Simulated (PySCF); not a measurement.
Geometry:
```
atom   x (Å)   y (Å)   z (Å)
  O1   2.216   1.521  -0.462
  C2   1.208   0.883  -0.257
  C3  -0.139   1.468  -0.051
  C4  -1.146   0.604   0.179
  C5  -0.897  -0.882   0.220
 Si6   0.962  -1.043  -0.131
  H7  -0.269   2.553  -0.086
  H8  -2.167   0.969   0.345
  H9  -1.528  -1.399  -0.524
 H10  -1.193  -1.294   1.200
 H11   1.264  -1.736  -1.418
 H12   1.738  -1.667   0.978
```

Geometry: PBE0-D3(BJ)/def2-SVP; GIAO shifts from PySCF 2.14, gas phase, non-relativistic, averaged over equivalent atoms.

At PBE0/pcSseg-1 (139 basis functions, 9.7 s wall time on 1 thread of an Arm Neoverse V1, shared host):
```json
{"atoms": "O1", "δ (ppm)": "811.2"}
{"atoms": "C2", "δ (ppm)": "230.4"}
{"atoms": "C4", "δ (ppm)": "170.4"}
{"atoms": "C3", "δ (ppm)": "152.3"}
{"atoms": "C5", "δ (ppm)": "12.6"}
{"atoms": "Si6", "δ (ppm)": "-74.1"}
{"atoms": "H8", "δ (ppm)": "7.85"}
{"atoms": "H7", "δ (ppm)": "6.50"}
{"atoms": "H11/H12", "δ (ppm)": "3.99"}
{"atoms": "H9/H10", "δ (ppm)": "1.91"}
```

Shifts are taken against calculated references (same method and geometry level): $^{17}$O (334.56 ppm) vs H2O; $^{13}$C (184.41 ppm), $^{29}$Si (351.99 ppm), $^{1}$H (31.27 ppm) against TMS.

**Question.** Predict the values at PBE0/6-311+G(2d,p) on the same geometry.

**Answer.** 
```
  atoms  δ at PBE0/6-311+G(2d,p)  change
     O1                    758.0   -53.2
     C2                    230.7    +0.3
     C4                    168.4    -2.0
     C3                    150.8    -1.5
     C5                     12.4    -0.2
    Si6                    -75.4    -1.3
     H8                     8.04   +0.19
     H7                     6.65   +0.15
H11/H12                     4.22   +0.23
 H9/H10                     1.98   +0.07
```

Chemical shifts δ = σref − σ; $^{17}$O (σref 326.57) vs H2O; $^{13}$C (σref 186.44), $^{29}$Si (σref 344.43), $^{1}$H (σref 31.51) vs TMS, all at this level.

The largest change is at O1 (carbonyl oxygen). Cost: 206 basis functions, 22 s wall time on 1 thread of an Arm Neoverse V1, shared host. The order of the carbon signals is the same at both levels.

Unscaled 17O shifts of doubly bonded oxygen tend to come out too high, by tens of ppm or more. Experimental scales use liquid or dissolved standards, which lie at an offset from isolated H2O (liquid H2O: subtract about 36 ppm).
